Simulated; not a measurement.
`C[SiH](S)[SeH]` + H₂O → `C[SiH](O)S` + H₂Se  (formal hydrolysis of the Si–Se bond)

Isolated molecules relaxed with PBE0-D4/def2-TZVP; ΔE leaves out vibrations. CCSD(T)/CBS adds triple-zeta CCSD(T) − MP2 to the extrapolated MP2 energy (def2 sets, frozen cores). This one scheme is used for every species. DFT in def2-TZVPP. B3LYP here is the variant with VWN-RPA as its local correlation; programs differ in this. For Se outer-core shells are correlated without core-valence functions, which leaves a few kJ/mol of doubt a bond. Scalar relativity is left out up to krypton. One conformer a species, not always the lowest.

Question: Is it downhill or uphill in electronic energy at CCSD(T)/CBS, and by how much? (Best estimate.)

Answer: Computed: Downhill: ΔE = -0.35 eV.

Question: What do these levels give: r2SCAN-D4, PBE0-D4, B3LYP-D4, B2PLYP, r2SCAN, B3LYP, MP2/def2-TZVPP, SCS-MP2/def2-TZVPP, CCSD(T)/def2-TZVPP, SCS-MP2/def2-QZVPP, MP2/CBS(def2), CCSD/CBS(def2)? (An estimate is asked.)

Answer: The calculation gave: r2SCAN-D4 -0.43, PBE0-D4 -0.32, B3LYP-D4 -0.43, B2PLYP -0.48, r2SCAN -0.44, B3LYP -0.52, MP2/def2-TZVPP -0.36, SCS-MP2/def2-TZVPP -0.43, CCSD(T)/def2-TZVPP -0.43, SCS-MP2/def2-QZVPP -0.40, MP2/CBS(def2) -0.29, CCSD/CBS(def2) -0.38 eV.

Largest T1 diagnostic among the species: 0.011.

The D4 term adds +0.08 eV with B3LYP and +0.05 eV with PBE0; it sums over pairs of atoms, weighted by their polarisabilities, and B3LYP, whose exchange is more repulsive, gets the larger term. In def2-TZVPP, CCSD(T) changes the Hartree–Fock value by +0.17 eV (the triples alone add +0.03 eV) and MP2 changes it by +0.24 eV.

Wall times of runs on species here (3 to 10 atoms): PBE0-D4/def2-TZVPP single point (4 runs), 0.2 to 4.2 s each; r2SCAN-D4/def2-TZVPP single point (4 runs), 0.45 to 6.5 s each; PBE0-D4/def2-TZVP relaxation (4 runs), 0.8 to 40 s each; CCSD(T)/def2-TZVPP single point (4 runs), 0.3 s to 3 min each. They ran on 2 to 4 threads of various AMD EPYC and Arm Neoverse processors (where recorded). Some hosts were shared, and the program was a development build.
